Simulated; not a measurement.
`CB([SiH3])Cl` + H₂ → `CB[SiH3]` + HCl  (hydrogenolysis of a B–Cl bond)

Isolated molecules relaxed with PBE0-D4/def2-TZVP; ΔE leaves out vibrations. CCSD(T)/CBS is the MP2 limit (def2-TZVPP, def2-QZVPP) plus CCSD(T) − MP2 in def2-TZVPP, frozen cores. This one scheme is used for every species. Functionals use def2-TZVPP.

CCSD(T)/CBS gives +0.87 eV.

Q: Another level gave +0.85 eV. Which?
A. revPBE/def2-TZVPP
B. r2SCAN-D4/def2-TZVPP
C. HF/def2-TZVPP
D. LC-ωPBE/def2-TZVPP

A: A. revPBE 0.85, LC-ωPBE 0.80, r2SCAN-D4 0.94, HF/def2-TZVPP 0.64 eV.

Largest T1 diagnostic among the species: 0.012.

From BLYP to BHLYP (50 % exact exchange), in def2-TZVPP and without D4, ΔE moves by −0.06 eV. Leaving LDA and LC-ωPBE aside and taking each functional with its dispersion term where it has one, the values, not all of them listed here, spread over 0.14 eV, from BHLYP-D4 to revPBE-D4. LDA lies +0.06 eV from PBE without D4.

CCSD(T)/CBS has its own doubt, a few kJ/mol and more with outer-core shells, so smaller differences from it don't rank the levels.

Wall times of runs on species here (2 to 10 atoms): CCSD(T)/def2-QZVPP single point (2 runs), 0.15 to 0.95 s each; PBE0-D4/def2-TZVP vibrational analysis (4 runs), 0.15 s to 7.9 min each. They ran on 2 threads (processor not recorded). The program was a development build.
